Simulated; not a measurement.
A nudged elastic band was laid between two geometries of BClFH4NSi (9 atoms, charge 0, multiplicity 1).

Theory: RKS PBE-D4/cc-pVDZ.

```yaml
movable_images: 9
climbing_image: yes
spring: 5.0 eV/Å²
optimiser: quadratic models (default)
start_path: IDPP
force_threshold: 0.05 eV/Å
iteration_limit: 60
end_points: relaxed
```

First end point:

```xyz
9
Properties=species:S:1:pos:R:3
N 0.937 1.009 0.824
Si 0.421 -0.484 0.081
Cl 1.242 -0.891 -1.863
B -1.560 -0.422 -0.366
F -2.160 0.780 -0.478
H 0.618 1.874 0.371
H 1.927 1.106 1.075
H 0.906 -1.615 0.946
H -2.242 -1.404 -0.606
```

Last end point:

```xyz
9
Properties=species:S:1:pos:R:3
N 0.936 1.008 0.824
Si 0.421 -0.484 0.080
Cl 1.241 -0.889 -1.864
B -1.560 -0.422 -0.366
F -2.157 0.780 -0.479
H 1.926 1.107 1.074
H 0.614 1.872 0.373
H 0.909 -1.615 0.945
H -2.243 -1.403 -0.606
```

(1) Which bonds break or form, and what moves?

(2) What energy profile does the band end with?

(3) What is the geometry of the highest image?

(4) What are the harmonic wavenumbers there?

The band took 16 iterations and about 8 core-minutes.

Results:

(1) No bond is made or broken. The dihedral H7–N1–Si2–Cl3 goes from -65 to 67°. The two ends are copies of one structure, up to a mirror image or an exchange of like atoms.

(2) It converged. The highest image is number 6 of 0 to 10, 4.9 kcal/mol above the ends, which have the same energy within 2 meV. A vibrational analysis at the climbing image gives one clearly imaginary mode, 228i cm⁻¹: a first-order saddle point.

```json
{"image": "0", "path coordinate (Å)": "0.00", "energy (kcal/mol)": "0.0", "dihedral H7–N1–Si2–Cl3 (°)": "-65"}
{"image": "1", "path coordinate (Å)": "0.38", "energy (kcal/mol)": "0.6", "dihedral H7–N1–Si2–Cl3 (°)": "-85"}
{"image": "2", "path coordinate (Å)": "0.77", "energy (kcal/mol)": "2.6", "dihedral H7–N1–Si2–Cl3 (°)": "-122"}
{"image": "3", "path coordinate (Å)": "1.15", "energy (kcal/mol)": "3.3", "dihedral H7–N1–Si2–Cl3 (°)": "-157"}
{"image": "4", "path coordinate (Å)": "1.54", "energy (kcal/mol)": "4.0", "dihedral H7–N1–Si2–Cl3 (°)": "-177"}
{"image": "5", "path coordinate (Å)": "1.92", "energy (kcal/mol)": "4.6", "dihedral H7–N1–Si2–Cl3 (°)": "165"}
{"image": "6", "path coordinate (Å)": "2.30", "energy (kcal/mol)": "4.9", "dihedral H7–N1–Si2–Cl3 (°)": "146"}
{"image": "7", "path coordinate (Å)": "2.75", "energy (kcal/mol)": "4.3", "dihedral H7–N1–Si2–Cl3 (°)": "125"}
{"image": "8", "path coordinate (Å)": "3.19", "energy (kcal/mol)": "2.5", "dihedral H7–N1–Si2–Cl3 (°)": "105"}
{"image": "9", "path coordinate (Å)": "3.64", "energy (kcal/mol)": "0.6", "dihedral H7–N1–Si2–Cl3 (°)": "84"}
{"image": "10", "path coordinate (Å)": "4.08", "energy (kcal/mol)": "0.0", "dihedral H7–N1–Si2–Cl3 (°)": "67"}
```

(3) 
```xyz
9
Properties=species:S:1:pos:R:3
N 1.420 0.919 0.361
Si 0.458 -0.489 -0.106
Cl 0.605 -0.629 -2.217
B -1.566 -0.438 0.181
F -2.146 0.690 0.635
H 1.500 1.601 -0.404
H 1.039 1.423 1.173
H 1.085 -1.750 0.439
H -2.307 -1.372 -0.080
```

(4) 228i, 38, 106, 150, 220, 359, 484, 544, 565, 682, 759, 802, 828, 875, 1052, 1247, 1507, 2122, 2523, 3417, 3507 cm⁻¹.

The run took 4.1 min on 2 threads of Intel(R) Xeon(R) Platinum 8375C CPU @ 2.90GHz (Ice Lake), with other jobs on the host, peak memory 0.17 GiB.
